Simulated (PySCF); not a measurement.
Computed with B3LYP-D3(BJ)/def2-TZVP // PBE-D3(BJ)/def2-SVP (PySCF). Gas-phase values, no solvent. One relaxed conformer stands for a flexible species; it need not be the lowest. B3LYP has the VWN-RPA correlation part, as in Gaussian. 

Reference species: [Zr(N(CH3)2)3(Br)] (neutral, multiplicity 1).

| Quantity | Result |
|---|---|
| coordination number | 7 |
| LUMO | -0.58 eV |
| HOMO | -6.29 eV |
| charge on the central atom (Mulliken) | 1.26 e |

Changed species: [Zr(N(CH3)2)(Br)3] (3 of 4 N(CH3)2 replaced by Br; the reference has 1 of 4 N(CH3)2 replaced by Br).

Question: What does the change do to the coordination number, LUMO, HOMO and charge on the central atom (Mulliken)?

Answer: the coordination number falls by 2, to 5; the LUMO drops by 1.90 eV, to -2.48 eV; the HOMO falls by 0.89 eV, to -7.18 eV; the charge on the central atom (Mulliken) stays essentially unchanged.
